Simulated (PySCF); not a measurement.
Consider 4-methylbenzotrifluoride, `Cc1ccc(C(F)(F)F)cc1` (C8H7F3). Coordinates in Å; atoms count from 1 in this order:
```
C    -2.9121    0.1903    0.2494
C    -1.4191    0.1117    0.1244
C    -0.7250    0.9064   -0.7928
C     0.6594    0.8145   -0.9277
C     1.3741   -0.0827   -0.1377
C     2.8680   -0.1989   -0.2468
F     3.2522   -1.4658   -0.4726
F     3.4809    0.1859    0.8858
F     3.3670    0.5492   -1.2370
C     0.6979   -0.8834    0.7876
C    -0.6816   -0.7827    0.9141
H    -3.3110    1.0981   -0.2238
H    -3.3907   -0.6759   -0.2367
H    -3.2276    0.1858    1.3034
H    -1.2767    1.6147   -1.4164
H     1.1839    1.4428   -1.6492
H     1.2550   -1.5863    1.4112
H    -1.2011   -1.4117    1.6423
```

These are calculated values, ωB97X-D3(BJ)/ma-def2-SVP in PySCF (grid level 2) at geometries from PBE0-D3(BJ)/ma-def2-SVP. The prefix ma- adds one diffuse s and one diffuse p function on all atoms but H. Thermal corrections: GFN2-xTB frequencies, unscaled, ideal gas at 298.15 K and 1 bar, quasi-RRHO entropy. These were taken at the GFN2-xTB minima.

Question: Rank these of its positions by gas-phase deprotonation enthalpy, most acidic first.
A. C4 (aromatic carbon)
B. C1 (benzylic-type carbon)

Answer: B (1547 kJ/mol), A (1630 kJ/mol).

Not ranked, since the method can't order them against a listed neighbour: C3 (1639 kJ/mol).

Question: For C4 (aromatic carbon), what are ΔE (electronic) and ΔG(298 K) of the loss of the proton?

Answer: ΔE = 1663 and ΔG = 1597 kJ/mol, beside ΔH = 1630 kJ/mol. The product is `Cc1c[c-]c(C(F)(F)F)cc1`.

Note: ma-def2-SVP is a small basis, whose errors can reach tens of kJ/mol; the order of C4 and C3 is undecided: the gaps lie inside the method's error (some 20 kJ/mol, one structure a species).

Timing: a run of the PySCF calculation behind this (18 atoms in its input) took 15 min of wall time on one thread of Arm Neoverse V1, with a peak memory of 1.1 GiB. The host was shared, so the time is rough.
